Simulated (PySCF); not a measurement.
C₅H₁₄NSi (SMILES [CH2][Si](C)(C)N(C)C), doublet, geometry from GFN2-xTB.

The PySCF input:
```python
from pyscf import gto, scf

mol = gto.M(
    atom='''
C    -0.52010405   -0.73735283   -1.95420073
Si   -0.60453952   -0.04825465   -0.23797418
C    -1.59335513   -1.20417502    0.90345873
C    -1.37106188    1.69217890   -0.24854698
N     0.97634828    0.12744080    0.50880763
C     1.69559356   -1.02444080    0.98386991
C     1.86511903    1.18437909    0.10532634
H    -0.32294206   -0.12088686   -2.81544969
H    -0.45139548   -1.79456139   -2.14975667
H    -1.44128637   -0.97010406    1.95223950
H    -2.65451044   -1.11761729    0.69682096
H    -1.32170075   -2.24325751    0.74988302
H    -0.97319634    2.29755558   -1.05619549
H    -1.19639159    2.22073477    0.68310436
H    -2.44372917    1.62874213   -0.39552542
H     2.35049052   -1.44614525    0.21105086
H     0.99547720   -1.79012359    1.30147696
H     2.32116777   -0.74202936    1.83591899
H     2.52846275    0.87273115   -0.71126696
H     1.28970967    2.04355716   -0.22334432
H     2.49181051    1.48134794    0.95158531
''',
    basis='sto-3g',
    spin=1,
    verbose=4,
)

mf = scf.UHF(mol)
mf.kernel()
```

**Question.** What does this run give for the dipole moment, Mulliken (on the basis functions themselves) charges in atom order?

**Answer.** 
```json
{
  "dipole_moment": "0.70 D",
  "Mulliken (on the basis functions themselves) charges in atom order": "C1 -0.32, Si2 1.01, C3 -0.37, C4 -0.37, N5 -0.48, C6 -0.08, C7 -0.08, H8 0.04, H9 0.04, H10 0.06, H11 0.05, H12 0.05, H13 0.05, H14 0.06, H15 0.05, H16 0.04, H17 0.06, H18 0.05, H19 0.04, H20 0.06, H21 0.05"
}
```

These values belong to the state on which the SCF converged, which isn't shown to be the lowest.
